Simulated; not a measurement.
Cm59+, configuration [Kr] 4d1. All-electron calculation, scalar-relativistic Kohn-Sham, LB94 model potential, spin-polarised, spherical densities, finite nucleus; open shells are filled with parallel spins first (spin-orbit coupling, left out, can overturn this in heavy ions); Fermi nuclear charge, rms radius 5.8153 fm. Program: a radial shooting solver on a logarithmic mesh with Libxc functionals.

Unscreened Slater integrals over Kohn-Sham orbitals (cm^-1). They are taken over the spin-up orbitals.

| integral | value |
|---|---|
| F0(4d,4d) | 689610 |
| F2(4d,4d) | 349280 |
| F4(4d,4d) | 238360 |
| F0(4d,4p) | 684450 |
| F2(4d,4p) | 347850 |
| G1(4d,4p) | 429490 |
| G3(4d,4p) | 276240 |
| F0(4d,4s) | 701900 |
| G2(4d,4s) | 347860 |
| F0(4d,3d) | 878990 |
| F2(4d,3d) | 269840 |
| F4(4d,3d) | 137510 |
| G0(4d,3d) | 84582 |
| G2(4d,3d) | 110040 |
| G4(4d,3d) | 87398 |
| F0(4p,4p) | 681790 |
| F2(4p,4p) | 352570 |
| F0(4p,4s) | 698400 |
| G1(4p,4s) | 465040 |
| F0(4p,3d) | 861550 |
| F2(4p,3d) | 253580 |
| G1(4p,3d) | 81505 |
| G3(4p,3d) | 83179 |
| F0(4s,4s) | 717220 |
| F0(4s,3d) | 893900 |
| G2(4s,3d) | 89226 |
| F0(3d,3d) | 1549500 |
| F2(3d,3d) | 794790 |
| F4(3d,3d) | 512640 |

Derived for the open shells (J is the average intra-shell exchange parameter used in DFT+U). 4d: Racah B = F2/49 - 5 F4/441 = 4426 cm^-1, C = 35 F4/441 = 18920 cm^-1, C/B = 4.27, F4/F2 = 0.682, J = (F2 + F4)/14 = 41970 cm^-1.

The calculation behind this took 0.16 s of wall time on one thread (processor not recorded).
